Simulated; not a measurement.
Reaction (ligand exchange at the Si–C bond): `OC(F)([SiH3])[SeH]` + `C[NH][AlH][OH]` → `C[NH][AlH][O][SiH3]` + `OC(F)[SeH]`

Gas-phase electronic energies from the program, PBE0-D4/def2-TZVP geometries. CCSD(T)/CBS adds triple-zeta CCSD(T) − MP2 to the extrapolated MP2 energy (def2 sets, frozen cores). DFT in def2-TZVPP. For Se outer-core shells are correlated without core-valence functions, which leaves a few kJ/mol of doubt a bond. Scalar relativity is left out up to krypton. Each species was taken in one conformer, which may not be the lowest.

`OC(F)([SiH3])[SeH]`:

Cartesian coordinates in Å:
```
O 1.254 -1.205 0.601
C 0.225 -0.292 0.616
F 0.455 0.647 1.609
Si -0.063 0.627 -1.037
Se -1.354 -1.372 1.094
H 2.046 -0.783 0.249
H -1.204 1.561 -0.884
H -0.323 -0.374 -2.097
H 1.183 1.382 -1.352
H -2.220 -0.191 1.201
```

`C[NH][AlH][OH]`:

```xyz
10

C     1.111    0.889    0.061
N    -0.036    0.334    0.745
Al   -1.220   -0.855    0.187
O    -1.138   -1.541   -1.361
H     2.053    0.675    0.579
H     1.195    0.460   -0.941
H     1.040    1.977   -0.064
H    -0.136    0.709    1.677
H    -2.389   -1.301    1.141
H    -0.479   -1.347   -2.023
```

`C[NH][AlH][O][SiH3]`:

Z-matrix (Å, degrees):
```
C
N 1 1.448
H 1 1.096 2 112.3
H 1 1.092 2 109.9 3 -119.2
H 1 1.096 2 112.3 3 121.6
Al 2 1.762 1 128.8 3 119.1
H 2 1.009 1 112.2 3 -60.8
O 6 1.686 2 118.6 1 0.0
H 6 1.573 2 120.7 1 -180.0
Si 8 1.619 6 169.2 2 -0.7
H 10 1.488 8 110.3 6 -117.8
H 10 1.490 8 110.7 6 2.1
H 10 1.488 8 110.3 6 122.0
```

`OC(F)[SeH]`:

Cartesian coordinates in Å:
```
O -0.141 -1.191 0.891
C -0.416 -0.160 0.051
F -0.374 -0.555 -1.259
Se 0.895 1.303 0.310
H 0.779 -1.456 0.770
H -1.424 0.192 0.265
H 0.681 1.868 -1.027
```

```
              species  PBE0 energy (Eh)
 `OC(F)([SiH3])[SeH]`       -2906.67687
     `C[NH][AlH][OH]`        -413.97151
`C[NH][AlH][O][SiH3]`        -704.58968
         `OC(F)[SeH]`       -2616.11241
```

(1) Work out ΔE.

Largest T1 diagnostic among the species: 0.012.

Results:

(1) ΔE = (-704.58968) + (-2616.11241) − (-2906.67687) − (-413.97151) = -0.05371 Eh = -141.0 kJ/mol. CCSD(T)/CBS gives -142.7 kJ/mol.

The D4 term adds +4.8 kJ/mol with B3LYP and +2.2 kJ/mol with PBE0; it sums over pairs of atoms, weighted by their polarisabilities, and B3LYP, whose exchange is more repulsive, gets the larger term. In def2-TZVPP, CCSD(T) changes the Hartree–Fock value by +34.3 kJ/mol (the triples alone add +5.4 kJ/mol) and MP2 changes it by +33.4 kJ/mol. From PBE to PBE0 (25 % exact exchange), in def2-TZVPP and without D4, ΔE moves by −10.9 kJ/mol.

B3LYP here is the variant with VWN-RPA as its local correlation; programs differ in this.

Wall-clock times of runs on species here (7 to 13 atoms): PBE0-D4/def2-TZVPP single point (4 runs), 2.9 to 12 s each; PBE0-D4/def2-TZVP relaxation (4 runs), 22 s to 2 min each; PBE0-D4/def2-TZVP vibrational analysis (3 runs), 2.1 to 5.5 min each; CCSD(T)/def2-TZVPP single point (4 runs), 88 s to 5.4 min each. They ran on 2 to 4 threads of various AMD EPYC and Arm Neoverse processors. The hosts were shared with other jobs. The program was a development build.
